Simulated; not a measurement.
Ac3+, configuration [Rn].

All-electron calculation, Dirac Kohn-Sham, PBE, spin-unpolarised, spherical densities, point nucleus. Program: a radial shooting solver on a logarithmic mesh with Libxc functionals.

Energy parts (eV):
part                       energy
total                  -701640.52
kinetic                 846331.53
electron-nucleus      -1797430.59
Hartree                 261703.04
exchange-correlation    -12244.51

Orbitals (lengths in bohr, moments of r in powers of bohr; <r^-3> diverges for s and p1/2; r(90%) holds 90 % of the orbital's charge):
| orbital | occ. | eigenvalue (eV) | <1/r> | r(90%) | <r> | <r^-3> |
|---|---|---|---|---|---|---|
| 1s1/2 | 2 | -106913.1 | 116.1 | 0.0264 | 0.01432 | - |
| 2s1/2 | 2 | -19732.93 | 29.12 | 0.0938 | 0.05941 | - |
| 2p1/2 | 2 | -19003.33 | 29.01 | 0.0815 | 0.04832 | - |
| 2p3/2 | 4 | -15751.90 | 21.93 | 0.0945 | 0.05815 | 31330 |
| 3s1/2 | 2 | -4935.960 | 10.62 | 0.228 | 0.1545 | - |
| 3p1/2 | 2 | -4605.750 | 10.52 | 0.220 | 0.1455 | - |
| 3p3/2 | 4 | -3863.271 | 8.649 | 0.244 | 0.1632 | 7660 |
| 3d3/2 | 4 | -3335.945 | 8.552 | 0.219 | 0.1410 | 1358 |
| 3d5/2 | 6 | -3182.862 | 8.163 | 0.226 | 0.1463 | 1065 |
| 4s1/2 | 2 | -1242.654 | 4.541 | 0.484 | 0.3374 | - |
| 4p1/2 | 2 | -1095.639 | 4.427 | 0.488 | 0.3365 | - |
| 4p3/2 | 4 | -905.4480 | 3.785 | 0.538 | 0.3724 | 1980 |
| 4d3/2 | 4 | -669.9929 | 3.600 | 0.550 | 0.3710 | 326.2 |
| 4d5/2 | 6 | -634.7553 | 3.464 | 0.566 | 0.3819 | 249.2 |
| 4f5/2 | 6 | -326.2464 | 3.180 | 0.587 | 0.3761 | 59.82 |
| 4f7/2 | 8 | -317.3714 | 3.129 | 0.595 | 0.3817 | 56.21 |
| 5s1/2 | 2 | -283.4595 | 1.982 | 1.01 | 0.7147 | - |
| 5p1/2 | 2 | -228.2073 | 1.868 | 1.07 | 0.7479 | - |
| 5p3/2 | 4 | -185.5442 | 1.634 | 1.18 | 0.8278 | 442.0 |
| 5d3/2 | 4 | -105.1926 | 1.403 | 1.38 | 0.9443 | 58.24 |
| 5d5/2 | 6 | -99.0135 | 1.354 | 1.42 | 0.9737 | 43.89 |
| 6s1/2 | 2 | -61.8759 | 0.8306 | 2.26 | 1.591 | - |
| 6p1/2 | 2 | -46.3674 | 0.7351 | 2.54 | 1.778 | - |
| 6p3/2 | 4 | -39.3271 | 0.6469 | 2.84 | 1.984 | 71.67 |

The highest occupied level is 6p3/2 at -39.327 eV. Summed over all electrons, <r^2> = 51.99 bohr^2, which gives a Langevin (diamagnetic) susceptibility term of -41.2 x 10^-6 cm^3/mol. The density falls to 0.001 e/bohr^3 at r = 3.70 bohr.

Time and hardware: the calculation behind this took 0.21 s of wall time on one thread (processor not recorded).
